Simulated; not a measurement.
The numbers below are computed, except where a source is named.
Species: Br4+. Configuration: [Ar] 3d8 4s2 4p1 4d2 (not the ground configuration). Level of theory: Dirac Kohn-Sham, PBEsol, spin-unpolarised, spherical densities, point nucleus; open shells fill j = l - 1/2 first (a radial shooting solver on a logarithmic mesh with Libxc functionals).

Normalised radial functions P(r) = r R(r) (large component), r in bohr:

r           3p3/2
0.005477   0.0140
0.007132   0.0230
0.009287   0.0374
0.01219    0.0610
0.01587    0.0966
0.02067    0.1499
0.02713    0.2296
0.03533    0.3355
0.046      0.4688
0.06038    0.6212
0.07862    0.7494
0.1024     0.7982
0.1344     0.6826
0.175      0.3442
0.2278    -0.2081
0.2991    -0.8616
0.3894    -1.3393
0.5071    -1.4557
0.6656    -1.1798
0.8667    -0.7219
1.128     -0.3221
1.481     -0.0947
1.929     -0.0178
2.511     -0.0018
3.297     -0.0001
4.293     0.0000
5.589     0.0000

3p3/2: eigenvalue -258.73 eV, 1 radial node at r = 0.208 bohr, <r> = 0.553 bohr, 90 % of the charge inside 0.839 bohr.

Timing: the calculation behind this took 0.16 s of wall time on one thread (processor not recorded).
